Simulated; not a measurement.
CN, charge -1, singlet, geometry from GFN2-xTB (a state made from the parent by changing its charge) (a gas-phase anion, which may not be bound at this level); WB97X-V/cc-pVDZ.

The program was given this input:
Input:
```yaml
crystal:
  periodic: [false, false, false]
  atoms:
    - {symbol: C, position_ang: [-0.00000000, -0.00000000, -0.64624071]}
    - {symbol: N, position_ang: [0.00000000, 0.00000000, 0.55392061]}
basis:
  gaussian:
    orbitals: cc-pVDZ
hamiltonian:
  xc: {name: wB97X-V}
total_charge: -1
accuracy: high
```

**Question.** Write the output that the program gives for this input, abridged.

**Answer.** 
```
Functional definition: wB97X-V
534 factors; integrals over basis functions are off by at most 3.0e-9 eV
146 factors; integrals over basis functions are off by at most 2.4e-9 eV
mean field evaluation 1: about -2525.1459 eV, gradient 1.0e1 eV
mean field evaluation 2: about -2525.2636 eV, gradient 9.2e0 eV
mean field evaluation 4: about -2525.4278 eV, gradient 4.1e-1 eV
mean field evaluation 8: about -2525.4310 eV, gradient 1.1e-3 eV
mean field evaluation 16: about -2525.4310 eV, gradient 1.2e-7 eV
mean field -2525.43100800 eV, -92.8078777455 hartree, gradient 1.6e-8 eV, S^2 0.000000; 0 other end points of the search recorded, 0 dependent functions left out
reference -2525.43100793 eV, -92.8078777429 hartree; 7, 7 occupied and 21, 21 virtual orbitals, 534 factors
Total energy: -2525.43100793 eV, -92.8078777429 hartree
```
